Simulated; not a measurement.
The numbers below are computed, except where a source is named.
Q: All-electron atom: neutral polonium in [Hg] 6p4 (the NIST ground configuration). Level of theory: Dirac Kohn-Sham, PBEsol, spin-unpolarised, spherical densities, finite nucleus; open shells are shared between the two j in proportion to 2j + 1; Fermi nuclear charge, rms radius 5.5628 fm (a radial shooting solver on a logarithmic mesh with Libxc functionals). Some entries of the table are withheld. Estimate them.

orbital     occ.  eigenvalue (hartree)  <r> (bohr)
1s1/2          2             -3417.816     0.01555
2s1/2          2             -616.3504     0.06470
2p1/2          2             -592.8200     0.05292
2p3/2          4             -502.6082     0.06209
3s1/2          2             -149.5582      0.1682
3p1/2          2             -138.8323         (1)
3p3/2          4             -118.5668         (2)
3d3/2          4                   (3)         (4)
3d5/2          6                   (5)         (6)
4s1/2          2             -34.75836      0.3701
4p1/2          2             -30.06039      0.3705
4p3/2          4             -25.02919      0.4054
4d3/2          4             -17.36723         (7)
4d5/2          6             -16.42820         (8)
4f5/2          6              -6.45958      0.4262
5s1/2          2              -6.28651      0.8101
4f7/2          8              -6.23986      0.4322
5p1/2          2              -4.62859      0.8592
5p3/2          4              -3.62839      0.9471
5d3/2          4              -1.28915       1.153
5d5/2          6              -1.16246       1.194
6s1/2          2              -0.61890       2.059
6p1/2    1.33333              -0.27383         (9)
6p3/2    2.66667              -0.18408        (10)

A: 
(1) 3p1/2 <r> (bohr): 0.1587
(2) 3p3/2 <r> (bohr): 0.1754
(3) 3d3/2 eigenvalue (hartree): -100.9123
(4) 3d3/2 <r> (bohr): 0.1521
(5) 3d5/2 eigenvalue (hartree): -96.63082
(6) 3d5/2 <r> (bohr): 0.1572
(7) 4d3/2 <r> (bohr): 0.4080
(8) 4d5/2 <r> (bohr): 0.4191
(9) 6p1/2 <r> (bohr): 2.537
(10) 6p3/2 <r> (bohr): 2.942

The calculation behind this took 0.18 s of wall time on one thread (processor not recorded).
